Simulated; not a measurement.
Results of a calculation; reference values are marked as such.
All-electron atom: Pa67+ in [Ar] 3d6 (the NIST ground configuration).

Level of theory: non-relativistic Kohn-Sham, LDA (Slater exchange, Perdew-Wang correlation), spin-unpolarised, spherical densities, point nucleus; relativity is left out, which matters for an element this heavy (a radial shooting solver on a logarithmic mesh with Libxc functionals).

Energy parts (Ry):
| part | energy |
|---|---|
| total | -40974.0228 |
| kinetic | 40968.9041 |
| electron-nucleus | -86708.3963 |
| Hartree | 5236.6630 |
| exchange-correlation | -471.1936 |

Orbitals (lengths in bohr, moments of r in powers of bohr; <r^-3> diverges for s and p1/2; r(90%) holds 90 % of the orbital's charge):
1s: occ. 2; eigenvalue (Ry) -7562.471; r(90%) 0.0295; <r^4> 3.429e-07; <r^2> 0.0003691
2s: occ. 2; eigenvalue (Ry) -1587.923; r(90%) 0.106; <r^4> 0.00005230; <r^2> 0.005609
2p: occ. 6; eigenvalue (Ry) -1549.805; <r^-3> 27440; r(90%) 0.0939; <r^4> 0.00003232; <r^2> 0.004114
3s: occ. 2; eigenvalue (Ry) -619.2447; r(90%) 0.240; <r^4> 0.001425; <r^2> 0.03134
3p: occ. 6; eigenvalue (Ry) -602.4677; <r^-3> 6832; r(90%) 0.232; <r^4> 0.001209; <r^2> 0.02831
3d: occ. 6; eigenvalue (Ry) -573.3007; <r^-3> 1249; r(90%) 0.206; <r^4> 0.0007305; <r^2> 0.02099

The highest occupied level is 3d at -7800.2 eV. Summed over all electrons, <r^2> = 0.3951 bohr^2, which gives a Langevin (diamagnetic) susceptibility term of -0.313 x 10^-6 cm^3/mol. For comparison, the ionisation energy in NIST's Atomic Spectra Database is 7870 eV (theoretical). In exact Kohn-Sham theory the highest level is minus the ionisation energy, but local and semilocal functionals leave it too shallow, through self-interaction and a potential that decays too fast; potentials with the right tail come closer. The electron density at the nucleus is 5.408e+05 e/bohr^3. Virial ratio -V/T = 2.00012. The density falls to 0.001 e/bohr^3 at r = 0.51 bohr.

Beside tabulated values, note that spin-unpolarised runs miss the spin-polarisation part of the exchange energy of open shells.

Run time: the run behind this took 0.05 s on one thread (processor not recorded).
